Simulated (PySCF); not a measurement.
C$_{2}$H$_{10}$Al$_{2}$, singlet, at a GFN2-xTB geometry (such geometries of metal compounds can be far from the true shape).

Here is a job for PySCF.
```python
from pyscf import gto, scf, dft

mol = gto.M(
    atom='''
Al    1.287365   -0.016426    0.228255
Al   -1.290837    0.015254    0.207815
C     0.022968    1.656875   -0.329130
H     0.895398    2.297034   -0.105114
H    -0.836912    2.318320   -0.118848
H     0.030359    1.546257   -1.432818
H     1.697506   -0.025620    1.723132
H     2.408771   -0.027181   -0.848588
C    -0.017654   -1.655080   -0.338355
H    -0.893513   -2.296398   -0.131703
H     0.838797   -2.317684   -0.117969
H    -0.007477   -1.538532   -1.441411
H    -1.724726    0.016430    1.696000
H    -2.394957    0.031845   -0.886672
''',
    basis='6-31g*',
    charge=0,
    spin=0,
    verbose=4,
)

mf = dft.RKS(mol)
mf.xc = 'b3lyp5'
mf = mf.density_fit(auxbasis='def2-universal-jkfit')
mf.kernel()
```

What does this run give for the Mulliken (on the basis functions themselves) charges in atom order, number of basis functions, total energy, nuclear repulsion energy, HOMO energy?


| Quantity | Result |
|---|---|
| Mulliken (on the basis functions themselves) charges in atom order | Al1 0.34, Al2 0.34, C3 -0.82, H4 0.21, H5 0.21, H6 0.22, H7 -0.08, H8 -0.09, C9 -0.82, H10 0.21, H11 0.21, H12 0.22, H13 -0.08, H14 -0.09 |
| number of basis functions | 84 |
| total energy | -566.897928 Ha |
| nuclear repulsion energy | 210.8965 Eh |
| HOMO energy | -7.79 eV |
